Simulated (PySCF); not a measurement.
FHSSe. Atoms are numbered in the order given.

```xyz
4

Se     0.2031     0.1968     0.5429
F      1.3528     0.8955    -0.6014
S     -1.1596    -0.7978    -0.7610
H     -0.5288    -1.9851    -0.8710
```
Charge 0, spin multiplicity 1.

The structure is a stationary point at PBE0-D3(BJ)/def2-TZVP. Other conformers were not sampled.

All values below come from PySCF with HF/def2-TZVPD.

Mulliken values depend strongly on the basis, most of all with diffuse functions as here. ESP charges are fitted to the potential on shells at 1.4 to 2.0 van der Waals radii. Atomic charges (e):

```
atom  ESP fit  IAO  Mulliken  meta-Löwdin
----  -------  ---  --------  -----------
Se1      0.18    …      0.42         0.55
F2      -0.22    …     -0.38        -0.54
S3      -0.13    …     -0.30        -0.10
H4       0.17    …      0.26         0.08
```

### Question
What belongs in the gaps? (An estimate is asked for; the answer gives what the named calculation found.)

### Answer

- Se1, IAO: 0.57
- F2, IAO: -0.55
- S3, IAO: -0.09
- H4, IAO: 0.08
